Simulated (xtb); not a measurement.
Method: GFN2-xTB (xtb 6.7.1).

```
xtb start.xyz --ohess tight --gfn 2 --chrg 0 --uhf 0 --iterations 400

# start.xyz
13

C      1.840386    -1.103429    -0.249600
In    -0.035348     0.016995    -0.037604
C     -1.889096    -1.045016    -0.030564
C      0.072793     2.180371     0.278412
H      1.996228    -1.636905     0.713842
H      1.647280    -1.813729    -1.090594
H      2.679254    -0.430977    -0.507740
H     -2.679480    -0.438167     0.467722
H     -2.190299    -1.311071    -1.076506
H     -1.772230    -1.978258     0.577363
H     -0.952399     2.600662     0.213714
H      0.548171     2.382495     1.251184
H      0.734740     2.577031    -0.509629
```

Output:

```
[...]
         :: -> dispersion             -0.005374491830 Eh    ::
         :: repulsion energy           0.162689019479 Eh    ::
         :: add. restraining           0.000000000000 Eh    ::
         :: total charge              -0.000000000000 e     ::
         :::::::::::::::::::::::::::::::::::::::::::::::::::::

           -------------------------------------------------
          |                Numerical Hessian                |
           -------------------------------------------------
step length          :   0.00500
SCC accuracy         :   0.30000
Hessian scale factor :   1.00000
frozen atoms in %    :   0.00000    0
RMS gradient         :   0.00010
estimated CPU  time      0.00 min
estimated wall time      0.00 min

writing file <hessian>.

 projected vibrational frequencies (cm⁻¹)
eigval :       -0.00    -0.00     0.00     0.00     0.00     0.00
eigval :      -10.95     5.91    18.97    95.09    96.05    97.26
eigval :      384.42   452.21   452.78   534.54   543.22   546.43
eigval :      623.85   628.48   630.62  1201.73  1203.15  1221.09
eigval :     1447.31  1447.88  1449.64  1454.10  1455.40  1455.85
eigval :     2964.23  2969.43  2969.90  2972.56  2974.00  2974.30
eigval :     2975.69  2982.69  2983.41
           -------------------------------------------------
          |                Property Printout                |
           -------------------------------------------------

    * Orbital Energies and Occupations

         #    Occupation            Energy/Eh            Energy/eV
      -------------------------------------------------------------
         1        2.0000           -0.5690690             -15.4852
         2        2.0000           -0.5636047             -15.3365
         3        2.0000           -0.5634392             -15.3320
         4        2.0000           -0.5136348             -13.9767
         5        2.0000           -0.4595440             -12.5048
         6        2.0000           -0.4588353             -12.4855
         7        2.0000           -0.4581794             -12.4677
         8        2.0000           -0.4572871             -12.4434
         9        2.0000           -0.4570809             -12.4378
        10        2.0000           -0.4542188             -12.3599
        11        2.0000           -0.3677913             -10.0081
        12        2.0000           -0.3676706             -10.0048 (HOMO)
        13                         -0.2285478              -6.2191 (LUMO)
        14                         -0.1436117              -3.9079
        15                          0.0149776               0.4076
        16                          0.0227956               0.6203
        17                          0.0259859               0.7071
        18                          0.0282113               0.7677
        19                          0.0865547               2.3553
        20                          0.1526122               4.1528
        21                          0.1574408               4.2842
        22                          0.2109166               5.7393
        23                          0.2199719               5.9857
       ...                                ...                  ...
        30                          0.8900421              24.2193
      -------------------------------------------------------------
                  HL-Gap            0.1391228 Eh            3.7857 eV
             Fermi-level           -0.2981092 Eh           -8.1120 eV

     #   Z          covCN         q      C6AA      α(0)
     1   6 C        3.615    -0.176    24.504     7.143
     2  49 In       2.528     0.116   281.239    31.928
     3   6 C        3.615    -0.176    24.501     7.142
     4   6 C        3.615    -0.176    24.500     7.142
     5   1 H        0.925     0.043     2.407     2.426
     6   1 H        0.925     0.046     2.372     2.408
     7   1 H        0.925     0.048     2.344     2.394
     8   1 H        0.925     0.048     2.349     2.397
     9   1 H        0.925     0.043     2.407     2.426
    10   1 H        0.925     0.047     2.362     2.403
    11   1 H        0.925     0.048     2.340     2.392
    12   1 H        0.925     0.044     2.395     2.420
    13   1 H        0.925     0.045     2.378     2.411

 Mol. C6AA /au·bohr⁶  :       2045.400170
 Mol. C8AA /au·bohr⁸  :     108952.054232
 Mol. α(0) /au        :         75.033824

Wiberg/Mayer (AO) data.
largest (>0.10) Wiberg bond orders for each atom

 ---------------------------------------------------------------------------
     #   Z sym  total        # sym  WBO       # sym  WBO       # sym  WBO
 ---------------------------------------------------------------------------
     1   6 C    3.956 --     7 H    0.946     6 H    0.945     5 H    0.944
                             2 In   0.773     4 C    0.169     3 C    0.168
     2  49 In   2.758 --     1 C    0.773     3 C    0.773     4 C    0.772
     3   6 C    3.957 --     8 H    0.946    10 H    0.945     9 H    0.944
                             2 In   0.773     4 C    0.170     1 C    0.168
     4   6 C    3.957 --    11 H    0.946    13 H    0.945    12 H    0.944
                             2 In   0.772     3 C    0.170     1 C    0.169
     5   1 H    0.998 --     1 C    0.944
     6   1 H    0.997 --     1 C    0.945
     7   1 H    0.997 --     1 C    0.946
     8   1 H    0.997 --     3 C    0.946
     9   1 H    0.998 --     3 C    0.944
    10   1 H    0.998 --     3 C    0.945
    11   1 H    0.997 --     4 C    0.946
    12   1 H    0.998 --     4 C    0.944
    13   1 H    0.998 --     4 C    0.945
 ---------------------------------------------------------------------------

Topologies differ in total number of bonds
Writing topology from bond orders to xtbtopo.mol

molecular dipole:
                 x           y           z       tot (Debye)
 q only:       -0.007       0.010      -0.000
   full:       -0.003       0.004       0.000       0.012
molecular quadrupole (traceless):
                xx          xy          yy          xz          yz          zz
 q only:        0.004      -0.022      -0.050      -0.076      -0.033       0.045
  q+dip:        0.814       0.025       0.802      -0.177       0.310      -1.617
   full:       -1.381      -0.033      -1.335       0.258      -0.512       2.716

           -------------------------------------------------
          |                Geometry Summary                 |
           -------------------------------------------------

      molecular mass/u    :      159.9217611
   center of mass at/Å    :       -0.0020476       0.0031063      -0.0000668
  moments of inertia/u·Å² :        0.1285289E+03   0.1291970E+03   0.2482765E+03
rotational constants/cm⁻¹ :        0.1311583E+00   0.1304801E+00   0.6789862E-01

 * 9 selected distances

     #   Z          #   Z                                           value/Å
     1   6 C        5   1 H                                       1.0899090
     1   6 C        6   1 H                                       1.0895663
     1   6 C        7   1 H                                       1.0891176
     3   6 C        8   1 H                                       1.0891827
     3   6 C        9   1 H                                       1.0900558 (max)
     3   6 C       10   1 H                                       1.0893528
     4   6 C       11   1 H                                       1.0890778 (min)
     4   6 C       12   1 H                                       1.0898356
     4   6 C       13   1 H                                       1.0895130

 * 1 distinct bonds (by element types)

   Z      Z             #   av. dist./Å        max./Å        min./Å
   1 H    6 C           9     1.0895123     1.0900558     1.0890778

           -------------------------------------------------
          |               Frequency Printout                |
           -------------------------------------------------
 projected vibrational frequencies (cm⁻¹)
eigval :       -0.00    -0.00     0.00     0.00     0.00     0.00
eigval :      -10.95     5.91    18.97    95.09    96.05    97.26
eigval :      384.42   452.21   452.78   534.54   543.22   546.43
eigval :      623.85   628.48   630.62  1201.73  1203.15  1221.09
eigval :     1447.31  1447.88  1449.64  1454.10  1455.40  1455.85
eigval :     2964.23  2969.43  2969.90  2972.56  2974.00  2974.30
eigval :     2975.69  2982.69  2983.41
 reduced masses (amu)
   1: 29.08   2: 81.69   3: 67.95   4: 59.14   5: 32.93   6: 11.35   7:  1.36   8:  1.31
   9:  1.15  10: 21.40  11: 32.08  12: 20.93  13: 10.18  14: 27.08  15: 27.35  16:  2.32
  17:  2.31  18:  2.32  19:  5.34  20:  4.26  21:  4.14  22:  2.90  23:  2.91  24:  2.61
  25:  1.71  26:  1.70  27:  1.67  28:  1.69  29:  1.66  30:  1.67  31:  1.38  32:  1.86
  33:  1.72  34:  1.90  35:  1.59  36:  1.72  37:  1.66  38:  1.90  39:  1.84
 IR intensities (km·mol⁻¹)
   1:  0.00   2:  0.00   3:  0.00   4:  0.00   5:  0.00   6:  0.01   7:  0.00   8:  0.01
   9:  0.03  10:  2.58  11:  0.74  12:  2.94  13:  0.01  14: 55.00  15: 57.86  16:  0.41
  17:  0.22  18:  0.34  19:110.78  20:147.02  21:140.61  22: 19.18  23: 17.58  24:  0.03
  25:  0.34  26:  0.52  27:  1.86  28:  0.72  29:  0.14  30:  0.49  31:  0.95  32:  4.30
  33: 18.48  34: 55.26  35: 14.20  36: 11.27  37: 10.17  38: 99.90  39: 98.60
 Raman intensities (Ä⁴*amu⁻¹)
   1:  0.00   2:  0.00   3:  0.00   4:  0.00   5:  0.00   6:  0.00   7:  0.00   8:  0.00
   9:  0.00  10:  0.00  11:  0.00  12:  0.00  13:  0.00  14:  0.00  15:  0.00  16:  0.00
  17:  0.00  18:  0.00  19:  0.00  20:  0.00  21:  0.00  22:  0.00  23:  0.00  24:  0.00
  25:  0.00  26:  0.00  27:  0.00  28:  0.00  29:  0.00  30:  0.00  31:  0.00  32:  0.00
  33:  0.00  34:  0.00  35:  0.00  36:  0.00  37:  0.00  38:  0.00  39:  0.00
 output can be read by thermo (or use thermo option).
Molecule has no symmetry elements
It seems to be the C1 point group
 writing <g98.out> molden fake output.
 recommended (thermochemical) frequency scaling factor: 1.0
           -------------------------------------------------
          |             Thermodynamic Functions             |
           -------------------------------------------------

c1  symmetry found (for desy threshold:  0.10E+00) used in thermo
 inverting freq            1   10.950648285104702

          ...................................................
          :                      SETUP                      :
          :.................................................:
          :  # frequencies                          33      :
          :  # imaginary freq.                       0      :
          :  linear?                             false      :
          :  only rotor calc.                    false      :
          :  symmetry                               c1      :
          :  rotational number                       1      :
          :  scaling factor                  1.0000000      :
          :  rotor cutoff                   50.0000000 cm⁻¹ :
          :  imag. cutoff                  -20.0000000 cm⁻¹ :
          :.................................................:

    mode    ω/cm⁻¹     T·S(HO)/kcal·mol⁻¹    T·S(FR)/kcal·mol⁻¹   T·S(vib)
   ------------------------------------------------------------------------
       1     10.95    -2.33470 (  0.23%)    -1.50374 ( 99.77%)    -1.50565
       2      5.91    -2.70041 (  0.02%)    -1.68434 ( 99.98%)    -1.68454
       3     18.97    -2.00935 (  2.03%)    -1.34213 ( 97.97%)    -1.35567
       4     95.09    -1.05920 ( 92.90%)    -0.86582 (  7.10%)    -1.04546
       5     96.05    -1.05335 ( 93.16%)    -0.86285 (  6.84%)    -1.04032
       6     97.26    -1.04604 ( 93.47%)    -0.85913 (  6.53%)    -1.03384
   ------------------------------------------------------------------------

   temp. (K)  partition function   enthalpy   heat capacity  entropy
                                   cal/mol     cal/K/mol   cal/K/mol   J/K/mol
 298.15  VIB  0.344E+06             4350.550     20.406     31.417
         ROT  0.155E+06              888.752      2.981     26.732
         INT  0.534E+11             5239.302     23.387     58.149
         TR   0.196E+28             1481.254      4.968     41.099
         TOT                        6720.5561    28.3554    99.2483   415.2548

       T/K    H(0)-H(T)+PV         H(T)/Eh          T*S/Eh         G(T)/Eh
   ------------------------------------------------------------------------
    298.15    0.107099E-01    0.111458E+00    0.471561E-01    0.643016E-01
   ------------------------------------------------------------------------

         :::::::::::::::::::::::::::::::::::::::::::::::::::::
         ::                  THERMODYNAMIC                  ::
         :::::::::::::::::::::::::::::::::::::::::::::::::::::
         :: total free energy         -12.087925663595 Eh   ::
         ::.................................................::
         :: total energy              -12.152227256985 Eh   ::
         :: zero point energy           0.100747763868 Eh   ::
         :: G(RRHO) w/o ZPVE           -0.036446170478 Eh   ::
         :: G(RRHO) contrib.            0.064301593390 Eh   ::
         :::::::::::::::::::::::::::::::::::::::::::::::::::::
imag cut-off (cm-1) :    5.00
 found            1  significant imaginary frequency
 writing imag mode distorted coords to xtbhess.xyz
 for further optimization.

optimized geometry written to: xtbopt.xyz

           -------------------------------------------------
          | TOTAL ENERGY              -12.152227256985 Eh   |
          | TOTAL ENTHALPY            -12.040769605275 Eh   |
          | TOTAL FREE ENERGY         -12.087925663595 Eh   |
          | GRADIENT NORM               0.000099373748 Eh/α |
          | HOMO-LUMO GAP               3.785723119572 eV   |
           -------------------------------------------------

------------------------------------------------------------------------
```

Cost: very roughly 0.27 core-seconds.
